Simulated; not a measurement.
An input meant for the cluster Al4H7⁻ (charge -1, singlet).

```yaml
crystal:
  periodic: [false, false, false]
  atoms:
    - {symbol: Al, position_ang: [-0.024460, -0.504492, 0.029562]}
    - {symbol: Al, position_ang: [0.448968, 4.426012, -0.797226]}
    - {symbol: Al, position_ang: [-0.082092, 1.912722, -0.491920]}
    - {symbol: Al, position_ang: [-0.607306, -3.043995, 0.451937]}
    - {symbol: H, position_ang: [0.953752, 0.418742, -1.017846]}
    - {symbol: H, position_ang: [-0.951012, -3.101788, 2.034869]}
    - {symbol: H, position_ang: [0.101033, 3.332271, 0.582794]}
    - {symbol: H, position_ang: [0.767037, -3.807209, 0.048154]}
    - {symbol: H, position_ang: [0.104108, 0.901499, 1.024608]}
    - {symbol: H, position_ang: [-1.858684, -3.384629, -0.517644]}
    - {symbol: H, position_ang: [1.148645, 2.850857, -1.347289]}
basis:
  gaussian: {orbitals: "6-31G*"}
total_charge: 3
hamiltonian: {xc: {name: B97}}
```

```sh
$ dft run in.yaml --threads 4 --pin off --events-out ev --progress --plain --max-ram 3916MiB
```

Output, abridged:

```
Functional definition: B97
884 factors; integrals over basis functions are off by at most 7.9e-4 eV
mean field evaluation 1: about -26443.5711 eV, gradient 3.1e1 eV
mean field evaluation 2: about -26182.9251 eV, gradient 1.2e2 eV
mean field evaluation 4: about -26450.5635 eV, gradient 2.0e1 eV
mean field evaluation 8: about -26450.6728 eV, gradient 2.0e1 eV
mean field evaluation 16: about -26454.9109 eV, gradient 2.2e-2 eV
mean field evaluation 32: about -26452.4815 eV, gradient 1.2e1 eV
mean field -26454.91087155 eV, -972.2000427466 hartree, gradient 1.7e-5 eV, S^2 0.000000; 4 other end points of the search recorded, 0 dependent functions left out
reference -26454.91090994 eV, -972.2000441577 hartree; 28, 28 occupied and 62, 62 virtual orbitals, 884 factors
Total energy: -26454.91090994 eV, -972.2000441577 hartree
```

(1) Something in this input is off. What?

Results:

(1) The charge is far from what the species holds (3 typed, -1 meant). Self-consistency was reached. The result belongs to that input, not to the species as meant.

The calculation behind this (11 atoms in its input) took 12 s of wall time on 4 threads of Arm Neoverse N1. The host was shared, so the time is rough. The program was a development build.
